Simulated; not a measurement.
All-electron atom: Tm+ in [Xe] 4f13 6s1.

All-electron calculation, non-relativistic Kohn-Sham, exchange-only r2SCAN, spin-polarised, spherical densities, point nucleus; open shells are filled with parallel spins first (spin-orbit coupling, left out, can overturn this in heavy ions); meta-GGA in the generalised Kohn-Sham scheme; relativity is left out, which matters for an element this heavy. Program: a radial shooting solver on a logarithmic mesh with Libxc functionals.

Energy parts (eV):
| part | energy |
|---|---|
| total | -352116.28 |
| kinetic | 352116.28 |
| electron-nucleus | -837863.97 |
| Hartree | 140949.66 |
| exchange | -7318.25 |

Orbitals (lengths in bohr, moments of r in powers of bohr; r(max) is where P^2 peaks):
| orbital | occ. | eigenvalue (eV) | <r> | r(max) |
|---|---|---|---|---|
| 1s up | 1 | -55158.14 | 0.02197 | 0.01457 |
| 1s down | 1 | -55158.13 | 0.02197 | 0.01457 |
| 2s up | 1 | -8946.026 | 0.09313 | 0.07955 |
| 2s down | 1 | -8946.014 | 0.09313 | 0.07955 |
| 2p up | 3 | -8540.257 | 0.07890 | 0.06189 |
| 2p down | 3 | -8540.245 | 0.07890 | 0.06189 |
| 3s up | 1 | -2005.802 | 0.2380 | 0.2197 |
| 3s down | 1 | -2005.038 | 0.2379 | 0.2197 |
| 3p up | 3 | -1821.308 | 0.2280 | 0.2076 |
| 3p down | 3 | -1820.613 | 0.2280 | 0.2076 |
| 3d up | 5 | -1478.360 | 0.2012 | 0.1650 |
| 3d down | 5 | -1477.862 | 0.2012 | 0.1650 |
| 4s up | 1 | -392.9717 | 0.5357 | 0.4986 |
| 4s down | 1 | -391.6839 | 0.5357 | 0.4986 |
| 4p up | 3 | -317.5556 | 0.5466 | 0.5019 |
| 4p down | 3 | -316.2616 | 0.5467 | 0.5019 |
| 4d up | 5 | -182.0586 | 0.5742 | 0.5039 |
| 4d down | 5 | -180.7574 | 0.5744 | 0.5040 |
| 5s up | 1 | -51.8848 | 1.343 | 1.188 |
| 5s down | 1 | -51.4003 | 1.349 | 1.191 |
| 5p up | 3 | -32.1301 | 1.523 | 1.301 |
| 5p down | 3 | -31.7318 | 1.522 | 1.306 |
| 4f up | 7 | -12.9487 | 0.7599 | 0.4898 |
| 4f down | 6 | -11.7449 | 0.7648 | 0.4903 |
| 6s up | 1 | -8.4970 | 3.991 | 3.511 |
| 5d up | 0 | -6.3307 | 2.830 | 1.899 |
| 6p up | 0 | -5.4051 | 4.639 | 4.122 |
| 5d down | 0 | -5.1780 | 2.613 | 1.828 |

The highest occupied level is 6s up at -8.497 eV. Spin moment in Bohr magnetons: 2. For comparison, the ionisation energy in NIST's Atomic Spectra Database is 12.07 eV (semi-empirical). In exact Kohn-Sham theory the highest level is minus the ionisation energy, but local and semilocal functionals leave it too shallow, through self-interaction and a potential that decays too fast; potentials with the right tail come closer. Summed over all electrons, <r^2> = 55.41 bohr^2, which gives a Langevin (diamagnetic) susceptibility term of -43.9 x 10^-6 cm^3/mol. The electron density at the nucleus is 2.345e+05 e/bohr^3. Virial ratio -V/T = 2.00000. The spin density at the nucleus is 7.756 e/bohr^3 (1s 0.040, 2s -0.055, 3s -1.132, 4s 0.462, 5s 1.295, 6s 7.147). The density falls to 0.001 e/bohr^3 at r = 4.52 bohr.

Timing: the run behind this needed 0.26 s (wall time) on one thread (processor not recorded).
